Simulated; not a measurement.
Reactions of CH3AlF2O, SMILES `C[O][Al]([F])[F]`.

Gas-phase electronic energies from the program, PBE0-D4/def2-TZVP geometries. CCSD(T)/CBS is the MP2 limit (def2-TZVPP, def2-QZVPP) plus CCSD(T) − MP2 in def2-TZVPP, frozen cores. This one scheme is used for every species. Functionals use def2-TZVPP. def2 core potentials past Kr. For Br, Ga, I outer-core shells are correlated without core-valence functions, which leaves a few kJ/mol of doubt a bond. Scalar relativity is left out up to krypton. Each species was taken in one conformer, which may not be the lowest. Close contacts that the SMILES don't draw, and that count in the energies: Al···F 1.99 Å in `[F][Al]([F])[S][AlH2]`.

```tsv
reaction	CCSD/CBS(def2) (eV)	r2SCAN-D4 (eV)	ωB97M-V (eV)
`C[O][Al]([F])[F]` + `[CH3][Ga]([F])[I]` → `[F][Al]([F])[I]` + `C[O][Ga]([CH3])[F]`	0.67	0.67	0.68
`C[O][Al]([F])[F]` + `COB(N)Br` → `C[O][Al]([F])[O]C` + `NB(F)Br`	0.49	0.43	0.44
`C[O][Al]([F])[F]` + `[CH3][Ga]([OH])[OH]` → `C[CH2][Ga]([OH])[OH]` + `[OH][Al]([F])[F]`	-0.50	-0.45	-0.45
`C[O][Al]([F])[F]` + `[AlH2][SH]` → `[F][Al]([F])[S][AlH2]` + CH₃OH	-0.06	-0.14	-0.13
`C[O][Al]([F])[F]` + silanol → `[F][Al]([F])[O][SiH3]` + CH₃OH	-0.30	-0.25	-0.26
`C[O][Al]([F])[F]` + `[NH2][Ga]([Cl])[O][SiH3]` → `C[O][Al]([F])[O][SiH3]` + `[NH2][Ga]([F])[Cl]`	0.17	0.10	0.10
`C[O][Al]([F])[F]` + `CCB(Cl)Cl` → `C[CH2][Al]([F])[F]` + `COB(Cl)Cl`	0.09	0.04	0.01
`C[O][Al]([F])[F]` + ethanol → `CC[O][Al]([F])[F]` + CH₃OH	-0.01	-0.01	-0.01
```

Problem. Give the CCSD(T)/CBS values in the same order. (An estimate is asked.)

Solution. The program gave: 0.65, 0.50, -0.51, -0.11, -0.28, 0.18, 0.07, -0.01 eV.

Largest T1 diagnostic: 0.014, for `C[O][Ga]([CH3])[F]`.

Wall-clock times of runs on species here (4 to 12 atoms): PBE0-D4/def2-TZVPP single point (23 runs), 1 to 10 s each on 2 to 4 threads, plus one NVIDIA H100 GPU for one of the runs; PBE0-D4/def2-TZVP vibrational analysis (21 runs), 22 s to 2.8 min each on 2 to 4 threads, plus one NVIDIA H100 GPU for 2 of the runs. They ran on various AMD EPYC, Arm Neoverse and Intel Xeon processors (where recorded). Some hosts and some GPUs were shared, so the times are rough. The program was a development build.
